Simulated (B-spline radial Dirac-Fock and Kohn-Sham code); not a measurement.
**Subshell cross sections of Pa⁴⁺, photon energy 2270 eV**

System: Pa⁴⁺, configuration 1s2 2s2 2p6 3s2 3p6 3d10 4s2 4p6 4d10 4f14 5s2 5p6 5d10 5f1 6s2 6p6.

Input of the calculation (task.json; shells as n, l, electrons):

```json
{"items": [{
  "Z": 91,
  "q": 4,
  "cfg": [[1, 0, 2], [2, 0, 2], [2, 1, 6], [3, 0, 2], [3, 1, 6], [3, 2, 10], [4, 0, 2], [4, 1, 6], [4, 2, 10], [4, 3, 14], [5, 0, 2], [5, 1, 6], [5, 2, 10], [5, 3, 1], [6, 0, 2], [6, 1, 6]],
  "A": 231,
  "rrms": 5.6995,
  "do": ["binding", "quiet", "photo", "scan"],
  "hv": [60, 100, 400, 600, 1486.9, 1650.0, 1920.0, 1970.0, 2270.0, 2860.0, 6000, 8047.8, 16600.0, 17300.0, 59700.0, 80000]
}]}
```

Command: `python xray_run.py task.json out`

Method: Dirac-Hartree-Slater photoionisation with all multipoles and Dirac-Fock thresholds. Computed with a B-spline atomic structure program. The asymmetry parameter β is from the dipole term alone. Kinetic energies are from the vacuum level. Open shells are spread statistically over j, without multiplet splitting.

| subshell | electrons | binding (eV) | kinetic (eV) | σ (kb) | β |
| --- | --- | --- | --- | --- | --- |
| 4s | 2 | 1438.0 | 832.0 | 16.9 | 1.66 |
| 4p1/2 | 2 | 1275.4 | 994.6 | 18.6 | 1.33 |
| 4p3/2 | 4 | 1058.2 | 1211.8 | 59.6 | 1.32 |
| 4d3/2 | 4 | 797.8 | 1472.2 | 80.2 | 1.10 |
| 4d5/2 | 6 | 757.8 | 1512.2 | 116 | 1.25 |
| 4f5/2 | 6 | 413.7 | 1856.3 | 78.7 | 1.06 |
| 4f7/2 | 8 | 403.7 | 1866.3 | 99.0 | 1.05 |
| 5s | 2 | 358.4 | 1911.6 | 5.21 | 1.73 |
| 5p1/2 | 2 | 293.6 | 1976.4 | 5.44 | 1.61 |
| 5p3/2 | 4 | 243.5 | 2026.5 | 14.9 | 1.53 |
| 5d3/2 | 4 | 145.2 | 2124.8 | 15.0 | 1.30 |
| 5d5/2 | 6 | 137.7 | 2132.3 | 21.2 | 1.39 |
| 5f5/2 | 0.43 | 43.16 | 2226.8 | 0.503 | 1.12 |
| 5f7/2 | 0.57 | 42.46 | 2227.5 | 0.628 | 1.11 |
| 6s | 2 | 90.25 | 2179.8 | 1.16 | 1.74 |
| 6p1/2 | 2 | 68.71 | 2201.3 | 1.09 | 1.65 |
| 6p3/2 | 4 | 59.14 | 2210.9 | 2.84 | 1.56 |

Branching ratios of the spin-orbit partners (statistical value in brackets): 4p 3.21 (2.00), 4d 1.44 (1.50), 4f 1.26 (1.33), 5p 2.74 (2.00), 5d 1.42 (1.50), 5f 1.25 (1.33), 6p 2.60 (2.00).
